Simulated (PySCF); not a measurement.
# Identify the compound

An unknown has the formula C$_{5}$H$_{7}$ClO$_{2}$Si. Its calculated NMR data are:

1H NMR (300 MHz, computed): δ 6.66 (d, 1H), 5.21 (m, 1H), 5.05 (m, 1H), 4.81 (m, 1H), 4.79 (m, 1H), 3.18 (m, 1H), 2.99 (m, 1H).

13C{1H} NMR (computed): δ 207.8 (C), 149.8 (CH), 99.5 (CH), 83.6 (CH), 39.3 (CH2).

- GFN2-xTB geometry
- NMR shieldings at PBE0/pcSseg-1/GIAO
- code: PySCF 2.14
- single conformer, non-relativistic Hamiltonian, no solvent model

References, each an isolated molecule treated in the same way: TMS for 1H (σ = 31.72 ppm), 13C (σ = 186.93 ppm).

Which of these isomers gave the spectra?
A. CC(=O)OC1=C[SiH2][C@H]1Cl
B. COC(=O)C#CC[SiH2]Cl
C. O=CO[C@]1([SiH3])C=C(Cl)C1
D. O[C@H]1C=C[SiH2]O/C1=C/Cl
E. O=C1CC=CO[C@@H]1[SiH2]Cl

Results:

E. 

1. The formula gives 3 degrees of unsaturation (1 ring in the answer).
2. 5 carbon signals for 5 carbons: no two carbons are equivalent.
3. Carbon types of the structure: 1 × C, 3 × CH, 1 × CH2, leaving 2 H on heteroatoms.
4. δC 207.8: ketone carbonyl carbon; low-lying n→π* states of the double bond to the heteroatom give a large paramagnetic term (-271 ppm).
5. δC 149.8: alkene carbon bearing oxygen; an sp2 carbon further deshielded by the attached heteroatom.
6. δC 99.5: β carbon of an enol-ether or enamine type C=C; the O or N lone pair pushes π density onto this β carbon and shields it.
7. δC 83.6: sp3 CH bonded to O and Si, α to a carbonyl; deshielded by the electronegative neighbour.
8. δH 4.81: hydrogen on a β carbon of an enol-ether or enamine type C=C; lone-pair donation from O or N shields it, upfield of ordinary alkene protons.

The others: O[C@H]1C=C[SiH2]O/C1=C/Cl would give 6 signals for carbon-bound and other non-exchanging H, not 7; O=CO[C@]1([SiH3])C=C(Cl)C1 would give 5 signals for carbon-bound and other non-exchanging H, not 7; CC(=O)OC1=C[SiH2][C@H]1Cl would give 5 signals for carbon-bound and other non-exchanging H, not 7; COC(=O)C#CC[SiH2]Cl would give 3 signals for carbon-bound and other non-exchanging H, not 7.

Shifts are as computed. Against solution values, carbons near 30 ppm lie about +3 ppm off and those near 130 ppm about +5 ppm. Of 1309 compounds with measured shifts, 239 miss one by over three times the rms of a fit or turn the order of signals round; such compounds aren't used in these exercises. Multiplicities follow the n + 1 count of equivalent neighbours, as no J values were calculated; m marks all less simple cases, F and P coupling included.

Cost: 5 timed runs behind this (PBE0/pcSseg-1 NMR shielding; inputs of 16 atoms) needed 39 to 69 s of wall time each (median 54 s), on one thread of Arm Neoverse N1 or Arm Neoverse V1. The hosts were shared, so the times are rough.
